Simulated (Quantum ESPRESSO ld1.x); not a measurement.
Species: Fr2+. Configuration: [Hg] 6p5. Calculated with ld1.x of Quantum ESPRESSO 7.5: Dirac Kohn-Sham, B86b exchange with PBE correlation, spin-unpolarised, spherical densities, point nucleus; open shells fill j = l - 1/2 first.

Spin-orbit splittings of the eigenvalues, e(l+1/2) - e(l-1/2), with zeta = 2 splitting/(2l+1) and mean radii in bohr:

\begin{tabular}{lrrrrr}
shell & occ. & splitting (eV) & zeta (eV) & <r> j=l-1/2 & <r> j=l+1/2 \\ \hline
2p & 6 & 2911 & 1940 & 0.05010 & 0.05966 \\
3p & 6 & 660.5 & 440.3 & 0.1506 & 0.1679 \\
3d & 10 & 137.6 & 55.02 & 0.1453 & 0.1505 \\
4p & 6 & 167.1 & 111.4 & 0.3495 & 0.3849 \\
4d & 10 & 31.07 & 12.43 & 0.3850 & 0.3960 \\
4f & 14 & 7.619 & 2.177 & 0.3944 & 0.4001 \\
5p & 6 & 35.78 & 23.85 & 0.7892 & 0.8716 \\
5d & 10 & 4.974 & 1.990 & 1.015 & 1.048 \\
6p & 5 & 5.026 & 3.351 & 1.985 & 2.224 \\
\end{tabular}

Run time: the calculation behind this took 0.91 s on one thread (processor not recorded).
